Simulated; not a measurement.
The numbers below are computed, except where a source is named.
Bh3+, 104 electrons, occupied as [Rn] 5f14 6d4 (the NIST ground configuration).

Code: a radial shooting solver on a logarithmic mesh with Libxc functionals. Model: scalar-relativistic Kohn-Sham, LDA (Slater exchange, Perdew-Wang correlation), spin-polarised, spherical densities, point nucleus; open shells are filled with parallel spins first (spin-orbit coupling, left out, can overturn this in heavy ions).

Energy parts (hartree):
| part | energy |
|---|---|
| total | -41547.2204 |
| kinetic | 53601.2267 |
| electron-nucleus | -109437.9194 |
| Hartree | 14895.4679 |
| exchange-correlation | -605.9956 |

Orbitals (lengths in bohr, moments of r in powers of bohr; <r^-3> diverges for s and p1/2; r(90%) holds 90 % of the orbital's charge):
| orbital | occ. | eigenvalue (hartree) | r(90%) | <r^-3> | <r^2> |
|---|---|---|---|---|---|
| 1s down | 1 | -6273.050 | 0.0201 | - | 0.0001634 |
| 1s up | 1 | -6273.050 | 0.0201 | - | 0.0001634 |
| 2s up | 1 | -1249.845 | 0.0705 | - | 0.002394 |
| 2s down | 1 | -1249.841 | 0.0705 | - | 0.002394 |
| 2p up | 3 | -963.9240 | 0.0725 | 93400 | 0.002398 |
| 2p down | 3 | -963.9204 | 0.0725 | 93400 | 0.002398 |
| 3s up | 1 | -331.0435 | 0.171 | - | 0.01551 |
| 3s down | 1 | -331.0418 | 0.171 | - | 0.01551 |
| 3p up | 3 | -254.3495 | 0.187 | 24100 | 0.01809 |
| 3p down | 3 | -254.3477 | 0.187 | 24100 | 0.01809 |
| 3d up | 5 | -204.1859 | 0.177 | 2256 | 0.01534 |
| 3d down | 5 | -204.1831 | 0.177 | 2256 | 0.01534 |
| 4s up | 1 | -92.60224 | 0.355 | - | 0.06964 |
| 4s down | 1 | -92.59890 | 0.355 | - | 0.06964 |
| 4p up | 3 | -67.78883 | 0.398 | 6846 | 0.08644 |
| 4p down | 3 | -67.78558 | 0.398 | 6846 | 0.08644 |
| 4d up | 5 | -48.68960 | 0.419 | 600.0 | 0.09318 |
| 4d down | 5 | -48.68587 | 0.419 | 600.0 | 0.09318 |
| 4f up | 7 | -30.26221 | 0.415 | 140.3 | 0.08553 |
| 4f down | 7 | -30.25872 | 0.415 | 140.3 | 0.08553 |
| 5s up | 1 | -23.54862 | 0.696 | - | 0.2738 |
| 5s down | 1 | -23.54136 | 0.696 | - | 0.2739 |
| 5p up | 3 | -15.40170 | 0.807 | 1888 | 0.3641 |
| 5p down | 3 | -15.39487 | 0.807 | 1888 | 0.3640 |
| 5d up | 5 | -8.61165 | 0.939 | 142.6 | 0.4780 |
| 5d down | 5 | -8.60388 | 0.938 | 142.7 | 0.4774 |
| 6s up | 1 | -4.70057 | 1.48 | - | 1.228 |
| 6s down | 1 | -4.66346 | 1.47 | - | 1.215 |
| 6p up | 3 | -2.69356 | 1.90 | 326.4 | 1.962 |
| 6p down | 3 | -2.62628 | 1.88 | 335.3 | 1.931 |
| 5f up | 7 | -2.39997 | 1.28 | 21.52 | 0.8165 |
| 5f down | 7 | -2.38069 | 1.27 | 21.73 | 0.8033 |
| 6d up | 4 | -1.18294 | 2.80 | 13.74 | 4.074 |
| 6d down | 0 | -1.09039 | 2.84 | 13.96 | 4.136 |

The highest occupied level is 6d up at -32.189 eV. The density falls to 0.001 e/bohr^3 at r = 3.63 bohr. Summed over all electrons, <r^2> = 52.37 bohr^2, which gives a Langevin (diamagnetic) susceptibility term of -41.5 x 10^-6 cm^3/mol. For comparison, the ionisation energy in NIST's Atomic Spectra Database is 37.3 eV (semi-empirical). In exact Kohn-Sham theory the highest level is minus the ionisation energy, but local and semilocal functionals leave it too shallow, through self-interaction and a potential that decays too fast; potentials with the right tail come closer.

The run behind this took 0.29 s of wall time on one thread (processor not recorded).
